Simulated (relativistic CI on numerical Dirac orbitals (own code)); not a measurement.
# Md⁸⁰⁺: q coefficients and field-shift factors

Calculated at this level of theory: Dirac-Coulomb-Breit CI, separate exchange-only KLI orbitals for each configuration, derivatives by finite differences, unscaled Slater integrals, QED left out (own radial code, finite nucleus).

Configuration list (outside the closed core [Ne]): 3s²3p⁶3d³, 3s²3p⁵3d⁴, 3s3p⁶3d⁴, 3p⁶3d⁵, 3s²3p⁶3d²4s, 3s²3p⁶3d²4p, 3s²3p⁶3d²4d, 3s²3p⁵3d³4s. Levels of other configurations are missing.

With x = (α/α₀)² − 1 an excitation energy changes as ω = ω₀ + qx; K = 2q/ω₀ is the relative enhancement. Terms are leading LS components, so labels can repeat. The field-shift factor is F = δν/δ⟨r²⟩ for the transition from the lowest level.

Lowest level 3s²3p⁶3d³ ²D3/2.

```
           Level  ω₀ (cm⁻¹)   q (cm⁻¹)      K  F (GHz/fm²)
 3s²3p⁶3d³ ⁴F5/2    2440747  2.654e+06   2.17          328
 3s²3p⁶3d³ ⁴P3/2    2513627  2.657e+06   2.11          329
 3s²3p⁶3d³ ²H9/2    2536329  2.613e+06   2.06          330
 3s²3p⁶3d³ ²G7/2    2557090  2.632e+06   2.06          329
 3s²3p⁶3d³ ⁴P1/2    2579261  2.651e+06   2.06          327
 3s²3p⁶3d³ ²D5/2    2892053   2.68e+06   1.85          338
3s²3p⁵3d⁴ ²P°3/2    3565637     415300  0.233          278
 3s²3p⁶3d³ ⁴F7/2    4979245  5.304e+06   2.13          659
 3s²3p⁶3d³ ⁴F9/2    5032112  5.288e+06    2.1          660
 3s²3p⁶3d³ ⁴P3/2    5114850  5.325e+06   2.08          658
3s²3p⁶3d³ ²H11/2    5131948  5.267e+06   2.05          663
 3s²3p⁶3d³ ²P1/2    5149527   5.32e+06   2.07          658
 3s²3p⁶3d³ ⁴P5/2    5151492  5.312e+06   2.06          655
```

At this charge energies of transitions that change n are usually good to better than 1 %, and those within a shell (Δn = 0) to a few per cent.
